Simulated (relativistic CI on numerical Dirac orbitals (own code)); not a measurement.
Calculated levels, Es XXVIII

Calculated at this level of theory: Dirac-Coulomb-Breit CI, orbitals from a KLI potential per configuration, model QED (radiative potential, 1s self-energy scaled to tabulated hydrogen-like ionisation energies), unscaled Slater integrals (own radial code, finite nucleus).

Configurations in the expansion (outside the closed core [Kr] 4d10 4f14): 5s2.5p6.5d4, 5s2.5p6.5d3.5f, 5s2.5p5.5d5, 5s2.5p6.5d3.6s, 5s2.5p6.5d3.5g, 5s.5p6.5d5, 5s2.5p6.5d3.6p, 5s2.5p6.5d2.5f.6s, 5s.5p6.5d4.5f, 5s2.5p6.5d2.6s.6p, 5s2.5p6.5d3.6d, 5s2.5p6.5d2.6s2, 5s2.5p6.5d.5f.6s2, 5s2.5p6.5d.5g.6s2, 5s2.5p6.5d.6s2.6p, 5p6.5d6, 5p5.5d7. Double excitations out of closed p, d and f shells are left out; levels of such configurations are missing from the list, as are those of other unlisted configurations, and high levels can miss mixing partners.

The lowest level is 5s2.5p6.5d4 3P_0, with 60 % of that term; Hund's rules for 5s2.5p6.5d4 give 5D with J = 0, of which the calculation keeps J, while another term leads.

```
No.  Configuration  Term  J   E (eV)   %  Lifetime (s)   jj configuration (%)
  1    5s2.5p6.5d4    3P  0   0.0000  60                         5d3/2^4 (99)
  2    5s2.5p6.5d4    5D  1  14.9156  58      2.30e-05     5d3/2^3 5d5/2 (99)
  3    5s2.5p6.5d4    3F  4  18.5085  28                   5d3/2^3 5d5/2 (99)
  4    5s2.5p6.5d4    5D  2  18.9357  36      1.51e-03     5d3/2^3 5d5/2 (94)
  5    5s2.5p6.5d4    3F  3  19.8679  30      6.11e-02     5d3/2^3 5d5/2 (95)
  6    5s2.5p6.5d4    5D  0  32.2873  66      8.96e-06   5d3/2^2 5d5/2^2 (98)
  7    5s2.5p6.5d4    5D  2  32.5214  51      1.29e-05   5d3/2^2 5d5/2^2 (95)
  8    5s2.5p6.5d4    3H  4  33.3270  40      2.26e-05   5d3/2^2 5d5/2^2 (98)
  9    5s2.5p6.5d4    5D  3  33.6238  49      2.27e-05   5d3/2^2 5d5/2^2 (94)
 10    5s2.5p6.5d4    3H  5  35.0141  67      4.39e-05  5d3/2^2 5d5/2^2 (100)
 11    5s2.5p6.5d4    3D  1  35.9064  41      2.21e-05   5d3/2^2 5d5/2^2 (97)
 12    5s2.5p6.5d4    1I  6  36.0535  53      3.80e-02   5d3/2^2 5d5/2^2 (99)
 13    5s2.5p6.5d4    3F  3  36.9553  45      3.27e-05   5d3/2^2 5d5/2^2 (98)
 14    5s2.5p6.5d4    3G  4  37.2849  54      1.04e-04   5d3/2^2 5d5/2^2 (98)
 15    5s2.5p6.5d4    3F  2  37.5311  33      7.10e-05   5d3/2^2 5d5/2^2 (98)
 16    5s2.5p6.5d4    3F  2  40.9536  50      1.64e-05   5d3/2^2 5d5/2^2 (97)
 17    5s2.5p6.5d4    3F  4  42.2413  65      5.79e-05   5d3/2^2 5d5/2^2 (97)
 18    5s2.5p6.5d4    1D  2  45.4021  42      1.96e-04   5d3/2^2 5d5/2^2 (94)
 19    5s2.5p6.5d4    3P  0  49.4655  58      3.66e-05   5d3/2^2 5d5/2^2 (83)
 20    5s2.5p6.5d4    5D  4  50.8875  37      1.01e-05     5d3/2 5d5/2^3 (95)
 21    5s2.5p6.5d4    3F  3  51.1091  42      8.98e-06     5d3/2 5d5/2^3 (97)
 22    5s2.5p6.5d4    3D  1  52.4040  50      7.14e-06     5d3/2 5d5/2^3 (97)
 23    5s2.5p6.5d4    3G  5  52.9903  67      1.82e-05    5d3/2 5d5/2^3 (100)
 24    5s2.5p6.5d4    3H  6  53.3638  53      2.13e-05     5d3/2 5d5/2^3 (99)
 25    5s2.5p6.5d4    3F  2  54.9596  46      1.10e-05     5d3/2 5d5/2^3 (96)
 26    5s2.5p6.5d4    3D  3  55.5667  36      1.49e-05     5d3/2 5d5/2^3 (98)
 27    5s2.5p6.5d4    1S  0  57.6027  76      1.96e-05     5d3/2 5d5/2^3 (79)
 28    5s2.5p6.5d4    3P  1  59.2600  89      1.23e-05     5d3/2 5d5/2^3 (99)
 29    5s2.5p6.5d4    3F  3  59.3901  64      1.76e-05    5d3/2 5d5/2^3 (100)
 30    5s2.5p6.5d4    1G  4  59.8434  66      1.48e-05     5d3/2 5d5/2^3 (97)
```

Energies count from the lowest computed level; lifetimes are radiative, by E1, M1, E2, M2, E3 decay to levels of this space only; some are left blank where a channel outside the calculation adds to the decay or the decay crosses a small, uncertain gap. Filled j subshells are mostly left out of the jj labels.

The mean weight of the leading LS term, summed over parents, in these 30 levels is 52 %, and that of the leading jj configuration (from the same eigenvectors) 96 %, so jj coupling describes them better and the LS labels are nominal.

At this charge energies of transitions that change n are usually good to better than 1 %, and those within a shell (Δn = 0) to a few per cent. Terms inside the open d or f shell come out 10 to 20 % too wide with unscaled integrals.

LS names give the leading component of a level, which can be under half, so a name can repeat, a term be missing and a line seem to break the LS rules.

Cost: the run behind this took 2.2 s (wall time) on one thread of Intel Xeon 6975P-C (Granite Rapids). The host was shared with other jobs.
